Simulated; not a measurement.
A geometry optimisation was started from the structure below. C2H10Ge2 (intended: SMILES [CH3][GeH2][GeH2][CH3]), torsions set: C1-Ge2-Ge3-C4 = -120 deg, H5-C1-Ge2-Ge3 = 0 deg, Ge2-Ge3-C4-H12 = -60 deg.

```xyz
14

C      0.7824     2.1132    -0.9874
Ge     0.0917     1.1634     0.5614
Ge     0.4618    -1.1808     0.2648
C     -1.2513    -2.0988     0.2866
H      1.2123     1.3846    -1.7050
H      1.5695     2.8247    -0.6642
H     -0.0434     2.6700    -1.4761
H      0.8239     1.6484     1.8384
H     -1.4288     1.4323     0.6938
H      1.1585    -1.4241    -1.0980
H      1.3538    -1.7163     1.4135
H     -1.7537    -1.9186     1.2591
H     -1.0893    -3.1874     0.1484
H     -1.8873    -1.7108    -0.5355
```
Charge 0, spin multiplicity 1.

The numbers are results of B3LYP (VWN5)/def2-TZVP, restricted, not measurements.

After 38 energy evaluations the energy has fallen by 4.49 kcal/mol and the intended bonds are there. The end point (C2h): minimum. The set torsions now read -180, 60, -60°.

Final geometry:
```xyz
14

C      1.1284     2.3335    -0.7364
Ge    -0.2553     1.1942     0.0958
Ge     0.2581    -1.1944    -0.0912
C     -1.1308    -2.3338     0.7323
H      1.2173     2.1049    -1.7984
H      2.0941     2.1647    -0.2599
H      0.8614     3.3846    -0.6250
H     -0.3970     1.5759     1.5883
H     -1.6198     1.4815    -0.5744
H      0.4078    -1.5745    -1.5834
H      1.6187    -1.4818     0.5866
H     -1.2301    -2.1022     1.7927
H     -0.8606    -3.3846     0.6266
H     -2.0922    -2.1683     0.2462
```

Bonds are judged by distance (1.2 times the sum of covalent radii, 1.32 for bridging hydrogen, 1.5 where pieces are held stiffly; atoms across a flat four-ring of two O, N, S or halogen bridges, and doubly bridged s-block atoms, are not joined).
